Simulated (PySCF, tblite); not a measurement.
Isomers of C5H14NSi (doublet state), one GFN2-xTB conformer each. Single-point energies are computed at B3LYP/pcH-1 (PySCF, gas phase, no added dispersion term), electronic only. GFN2-xTB treats the open shell by occupation alone, and not every SCF solution was tested for stability.

Question: Rank them by B3LYP/pcH-1 energy, lowest first (kJ/mol).
A. `[CH2:1][C:2]([CH3:3])([CH3:4])[CH2:5][NH:6][SiH3:7]` (doublet state) with H–C1–C2–C3 -114° and 56°, C1–C2–C5–N6 -65°, C2–C5–N6–Si7 67°
B. `[CH3:1][CH2:2][CH2:3][CH2:4][CH:5][NH:6][SiH3:7]` (doublet state) with C1–C2–C3–C4 177°, C2–C3–C4–C5 179°, C3–C4–C5–N6 -82°, C4–C5–N6–Si7 171°
C. `[CH3:1][C:2]([CH3:3])([CH3:4])[CH2:5][N:6][SiH3:7]` (doublet state) with C2–C5–N6–Si7 125°
D. `[CH3:1][SiH:2][NH:3][C:4]([CH3:5])([CH3:6])[CH3:7]` (doublet state) with C1–Si2–N3–C4 178°
E. `[CH3:1][C:2]([CH3:3])([CH3:4])[CH2:5][NH:6][SiH2:7]` (doublet state) with C2–C5–N6–Si7 86°, C5–N6–Si7–H 46° and 170°

Answer: D (0.0), E (39.1), B (52.7), C (101.5), A (106.3).

As drawn, the lowest has an Si–C bond, which the highest lacks; the highest has a quaternary carbon, which the lowest lacks. Neighbours under 21 kJ/mol apart (CC(C)(C)CN[SiH2] and CCCC[CH]N[SiH3]; CC(C)(C)C[N][SiH3] and [CH2]C(C)(C)CN[SiH3]) can change places with a better method, another conformer or zero-point energy. GFN2-xTB itself gives, in the same order: 13.2, 0.0, 8.2, 19.1, 60.2. GFN2-xTB puts CC(C)(C)CN[SiH2] lowest instead; measured from each level's own lowest isomer, the values differ by up to 82.4 kJ/mol (CC(C)(C)C[N][SiH3]: 19.1 against 101.5).

What happens when harmonic zero-point energies from GFN2-xTB frequencies are added?

```json
{"SMILES": "C[SiH]NC(C)(C)C", "ZPE (kJ/mol)": "474.2", "electronic (kJ/mol)": "0.0", "with ZPE (kJ/mol)": "0.0"}
{"SMILES": "CC(C)(C)CN[SiH2]", "ZPE (kJ/mol)": "472.3", "electronic (kJ/mol)": "39.1", "with ZPE (kJ/mol)": "37.3"}
{"SMILES": "CCCC[CH]N[SiH3]", "ZPE (kJ/mol)": "460.7", "electronic (kJ/mol)": "52.7", "with ZPE (kJ/mol)": "39.3"}
{"SMILES": "CC(C)(C)C[N][SiH3]", "ZPE (kJ/mol)": "457.2", "electronic (kJ/mol)": "101.5", "with ZPE (kJ/mol)": "84.6"}
{"SMILES": "[CH2]C(C)(C)CN[SiH3]", "ZPE (kJ/mol)": "456.9", "electronic (kJ/mol)": "106.3", "with ZPE (kJ/mol)": "89.0"}
```

The zero-point energies span 17.3 kJ/mol. The order is unchanged.

Wall times with 21 atoms in the input: PySCF (5 runs), 66 s to 4.6 min each. They ran on one thread of various AMD EPYC, Arm Neoverse and Intel Xeon processors. The times give a sense of scale. The hosts were shared with other jobs.
